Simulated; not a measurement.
Geometry (Å), basis def2-TZVPD:
```xyz
3

Ga     0.00000     0.00000     0.00000
F      0.00000     0.00000     1.67034
F      0.00000     0.00000    -1.67034
```

Output of a run of the program:

```
WARN dft: RAYON_NUM_THREADS=1 ignored (pool sized by the plan → 1); use --threads N
Functional definition: r2SCAN
integrals: 0.05 GiB planned
770 factors; their error is unknown
mean field: 0.50 GiB planned
mean field evaluation 1: about -57731.6358 eV, gradient 1.3e2 eV
mean field evaluation 2: about -57453.1296 eV, gradient 2.8e2 eV
mean field evaluation 4: about -57780.5738 eV, gradient 2.5e1 eV
mean field evaluation 8: about -57782.2106 eV, gradient 3.1e0 eV
mean field evaluation 16: about -57782.2230 eV, gradient 7.6e-2 eV
mean field evaluation 32: about -57779.6559 eV, gradient 2.2e-5 eV
mean field evaluation 64: about -57779.8792 eV, gradient 1.8e0 eV
mean field -57782.22299298 eV, -2123.4575287944 hartree, gradient 4.1e-6 eV, S^2 0.758060; 11 other end points of the search recorded, 0 dependent functions left out
reference -57782.22300639 eV, -2123.4575292873 hartree; 24, 23 occupied and 110, 111 virtual orbitals, 770 factors
Total energy: -57782.22300639 eV, -2123.4575292873 hartree
```

Task: Write an input that produces this run.

Result: This is not unique; one that fits is 
Input:
```yaml
crystal:
  periodic: [false, false, false]
  atoms:
    - {symbol: Ga, position_ang: [0.00000000, 0.00000000, 0.00000000]}
    - {symbol: F, position_ang: [0.00000000, 0.00000000, 1.67033866]}
    - {symbol: F, position_ang: [-0.00000000, -0.00000000, -1.67033866]}
basis:
  gaussian:
    orbitals: def2-TZVPD
hamiltonian:
  xc: {name: r2SCAN}
total_charge: 2
magnetization: {spin_polarized: true, initial_magnetization: 1}
```
